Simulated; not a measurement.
Reactions of CH8B2Si (`BBC[SiH3]`).

Isolated molecules relaxed with PBE0-D4/def2-TZVP; ΔE leaves out vibrations. CCSD(T)/CBS adds triple-zeta CCSD(T) − MP2 to the extrapolated MP2 energy (def2 sets, frozen cores). This one scheme is used for every species. Functionals use def2-TZVPP. For Ga outer-core shells are correlated without core-valence functions, which leaves a few kJ/mol of doubt a bond. Scalar relativity is left out up to krypton. Each species was taken in one conformer, which may not be the lowest.

```tsv
reaction	ωB97X-V (eV)	r2SCAN-D4 (eV)	MP2/CBS(def2) (eV)
`BBC[SiH3]` + `N=C[SiH2]O` → `BB[SiH](O)C=N` + `C[SiH3]`	0.17	0.09	0.26
`BBC[SiH3]` + `C[CH2][Al]([CH3])[OH]` → `OBC[SiH3]` + `[BH2][Al]([CH3])[CH2]C`	0.29	0.36	0.36
`BBC[SiH3]` + `NBF` → `FBN[SiH3]` + `BBC`	-0.31	-0.28	-0.30
`BBC[SiH3]` + `O=CO[SiH2]F` → `BB[SiH2]F` + `O=COC[SiH3]`	2.15	2.15	2.42
`BBC[SiH3]` + `N[SiH](N)O` → `N[SiH](N)O[SiH3]` + `BBC`	-0.97	-0.94	-0.95
`BBC[SiH3]` + `[OH][Ga]([Cl])[O][SiH3]` → `B[O][Ga]([Cl])[O][SiH3]` + `BC[SiH3]`	-1.44	-1.39	-1.50
`BBC[SiH3]` + `C[O][Zn][O]C` → `C[O][Zn][O][SiH3]` + `BBCC`	-1.54	-1.51	-1.66
`BBC[SiH3]` + `C[SiH2][SiH](N)O` → `N[SiH](O)[SiH2][SiH3]` + `BBCC`	0.49	0.49	0.62
`BBC[SiH3]` + `C#CCCCl` → `BBCCCl` + `C#CC[SiH3]`	0.17	0.16	0.20
`BBC[SiH3]` + `C[SiH](S)N[SiH3]` → `BB(C)C[SiH3]` + `[SiH3]N[SiH2]S`	0.06	0.08	0.07
```

(1) Give the CCSD(T)/CBS values in the same order. (An estimate is asked.)

Largest T1 diagnostic: 0.017, for `C[O][Zn][O]C`.

## Answers

(1) The program gave: 0.19, 0.30, -0.30, 2.27, -0.95, -1.46, -1.60, 0.52, 0.19, 0.06 eV.

Wall times of runs on species here (6 to 15 atoms): PBE0-D4/def2-TZVPP single point (29 runs), 0.45 to 6.5 s each on 2 to 4 threads, plus one NVIDIA H100 GPU for 5 of the runs; PBE0-D4/def2-TZVP vibrational analysis (17 runs), 11 s to 3.5 min each on 2 to 4 threads, plus one NVIDIA H100 GPU for 2 of the runs. They ran on various AMD EPYC, Arm Neoverse and Intel Xeon processors (where recorded). Some hosts and some GPUs were shared, so the times are rough. The program was a development build.
